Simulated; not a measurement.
**One elementary step**

Start structure (Si2NH8F, singlet), relaxed at PBE0-D4/def2-TZVP:

```
atom    x (Å)    y (Å)    z (Å)
 Si1  -1.6531  -0.3200   0.7722
  F2  -1.3103  -0.6579  -0.7621
  H3  -2.7938  -1.1921   1.1277
  H4  -1.9655   1.1249   0.8024
  N5  -0.3877  -0.6262   1.8566
  H6   1.8152  -0.7605  -1.1669
 Si7   1.5684   0.6408  -1.5859
  H8  -0.1717  -1.5568   2.1727
  H9   0.4044  -0.0102   1.9344
 H10   0.9755   1.3987  -0.4526
 H11   2.8632   1.2761  -1.9465
 H12   0.6554   0.6833  -2.7519
```

The step: SiNH₄F ([NH2][SiH2][F]) + SiH₄ → Si₂NH₇ ([NH2][SiH2][SiH3]) + HF; bonds formed: Si1–Si7, F2–H6; bonds broken: Si1–F2, H6–Si7. Basis: def2-TZVPP and def2-QZVPP; cores frozen in the correlated methods. Extrapolation: Hartree–Fock as exp(−7.88 √X), correlation as X^−2.97. Energies below are by CCSD(T) at an estimated basis limit (MP2 extrapolated from triple and quadruple zeta, plus CCSD(T) − MP2 in triple zeta).

(1) What are the electronic barrier and the energy of the step, from the start structure to the end structure? (An estimate is asked for; the value comes from the calculation.)

No T1 diagnostic of these runs exceeds 0.014.

## Answers

(1) The calculation gives: Barrier 3.041 eV; step energy 1.607 eV (uphill); reverse barrier, their difference, 1.434 eV. Barrier and step energy count from the start structure, the reverse barrier from the end structure.

The saddle point: One imaginary mode of 1055i cm⁻¹.
| pair | start (Å) | saddle (Å) | end (Å) |
| --- | --- | --- | --- |
| Si1–Si7 | 4.11 | 2.57 | 2.36 |
| F2–H6 | 3.15 | 1.18 | 0.93 |
| Si1–F2 | 1.61 | 1.99 | 3.50 |
| H6–Si7 | 1.48 | 1.83 | 2.73 |

Zero-point energy (harmonic, PBE0-D4): ZPE is 2.130 eV at the start and 2.087 eV at the saddle, so the barrier goes from 3.041 to 2.998 eV.

Labels in which every atom is bracketed show which atoms are joined, not bond orders.

For scale, one of the runs: CCSD(T)/def2-TZVPP, 258 basis functions, launched by `dft run in.yaml --threads 4 --pin off --events-out ev --progress --plain --max-ram 9574MiB`. The run took 2.6 min on 4 CPU threads of an Arm Neoverse V1 (shared host), with 5.7 GiB of host memory at its peak.
